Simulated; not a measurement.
The gradient vanishes at this geometry of ClH5O2Si2.

```xyz
10

O     -0.6629    -0.5211     1.5698
Si    -0.2629    -0.0988     0.0222
O     -0.9364     1.3959    -0.2436
Si     2.1519    -0.2149    -0.2186
Cl    -1.2407    -1.3805    -1.3255
H     -1.5730    -0.2898     1.8213
H     -1.2288     1.5586    -1.1545
H      1.1953     0.1796    -1.3691
H      1.1763    -1.3635     0.1661
H      1.3811     0.7346     0.7319
```
Charge 0, spin multiplicity 1.

Minimum or saddle, according to PBE/def2-TZVP, restricted as run?

Minimum. Modes (cm⁻¹): 129, 170, 196, 212, 251, 279, 334, 346, 377, 450, 499, 525 (the lowest ones). Another start of this set ends 32.4 kcal/mol lower at this level (same bonds; that end against this one: Si–Si 2.34 against 2.43 Å; H–Si 1.49/1.50 against 1.55/1.56 Å; sorted bond angles differing by up to 56°; C1).
